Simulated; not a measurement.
Reactions of C3H9NOSi, SMILES `C=C[SiH](N)OC`.

Gas-phase electronic energies from the program, PBE0-D4/def2-TZVP geometries. CBS: MP2 limit from def2 TZ/QZ plus the TZ coupled-cluster correction, frozen cores. This one scheme is used for every species. DFT in def2-TZVPP. For Br outer-core shells are correlated without core-valence functions, which leaves a few kJ/mol of doubt a bond. Scalar relativity is left out up to krypton. Each species was taken in one conformer, which may not be the lowest.

```csv
reaction,CCSD(T)/CBS(def2) (kcal/mol)
`C=C[SiH](N)OC` + H–F → `CO[SiH](N)F` + `C=C`,-36.2
`C=C[SiH](N)OC` + HBr → `CO[SiH](N)Br` + `C=C`,-24.2
`C=C[SiH](N)OC` + NH₃ → `CO[SiH](N)N` + `C=C`,-14.7
`C=C[SiH](N)OC` + HCl → `CO[SiH](N)Cl` + `C=C`,-24.9
`C=C[SiH](N)OC` → `C=C[SiH2]N` + `C=O`,53.2
`C=C[SiH](N)OC` + H₂ → `CO[SiH2]N` + `C=C`,-2.4
`C=C[SiH](N)OC` → `C=C` + `CO[Si]N`,?
`C=C[SiH](N)OC` → `C=COC` + `N[SiH]`,?
`C=C[SiH](N)OC` + `CC` → `C=C[SiH](N)CC` + CH₃OH,?
`C=C[SiH](N)OC` + `CCC(Cl)Cl` → `C=C[Si](N)(Cl)OC` + `CCCCl`,-42.9
```

Fill in the missing values. (An estimate is asked.)

The calculation gave: `C=C[SiH](N)OC` → `C=C` + `CO[Si]N`: +32.2 kcal/mol; `C=C[SiH](N)OC` → `C=COC` + `N[SiH]`: +75.6 kcal/mol; `C=C[SiH](N)OC` + `CC` → `C=C[SiH](N)CC` + CH₃OH: +28.9 kcal/mol.

Largest T1 diagnostic: 0.015, for `C=O`.

Wall times of runs on species here (2 to 17 atoms): PBE0-D4/def2-TZVPP single point (23 runs), 0.05 to 21 s each on 2 to 4 threads, plus one NVIDIA H100 GPU for 4 of the runs; PBE0-D4/def2-TZVP vibrational analysis (17 runs), 0.15 s to 5.3 min each on 2 to 4 threads. They ran on various AMD EPYC and Arm Neoverse processors (where recorded). Some hosts and some GPUs were shared with other jobs. The program was a development build.
